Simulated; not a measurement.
Species: Pa III. Configuration: [Rn] 5f2 7p1 (not the ground configuration). All-electron calculation, scalar-relativistic Kohn-Sham, PBE, spin-polarised, spherical densities, finite nucleus; open shells are filled with parallel spins first (spin-orbit coupling, left out, can overturn this in heavy ions); Fermi nuclear charge, rms radius 5.6995 fm. Program: a radial shooting solver on a logarithmic mesh with Libxc functionals.

Local quantities along the radius. ELF = 1/(1 + alpha^2) is the electron localisation function; alpha = (tau - tau_W)/tau_unif compares the Pauli kinetic energy density with that of the uniform gas (summed over spins); -r V(r) is the screened charge that the Kohn-Sham potential of spin up presents (atomic units). tau is taken from the large components.

r (bohr),ELF,alpha,-r V(r)
0.0008922,1.000,0.02026,90.49
0.001229,0.999,0.02330,90.27
0.001706,0.999,0.02818,89.95
0.002349,0.999,0.03600,89.53
0.003235,0.998,0.04964,88.96
0.004455,0.994,0.07559,88.20
0.006135,0.983,0.1305,87.18
0.008448,0.937,0.2602,85.85
0.01173,0.739,0.5938,84.06
0.01615,0.412,1.194,81.80
0.02224,0.359,1.337,78.93
0.03063,0.606,0.8056,75.40
0.04218,0.744,0.5868,71.04
0.05809,0.547,0.9096,65.76
0.08,0.357,1.342,59.59
0.111,0.647,0.7379,52.51
0.1529,0.615,0.7920,44.92
0.2106,0.306,1.506,36.93
0.29,0.670,0.7015,29.16
0.3994,0.605,0.8084,22.06
0.55,0.320,1.457,16.18
0.7635,0.649,0.7350,11.50
1.052,0.433,1.143,7.913
1.448,0.476,1.048,5.541
1.994,0.645,0.7411,4.089
2.746,0.162,2.276,3.197
3.782,0.101,2.980,2.815
5.25,0.381,1.274,2.618
7.23,0.108,2.873,2.474
9.956,0.002,21.53,2.222

On this mesh the ELF has minima near r = 0.019, 0.080, 0.21, 0.55, 1.2, 3.2 bohr, which separate the shells, and maxima near 0.042 (0.74), 0.13 (0.71), 0.34 (0.71), 0.76 (0.65), 2.0 (0.65), 5.2 (0.38).

The calculation behind this took 0.44 s on one thread (processor not recorded).
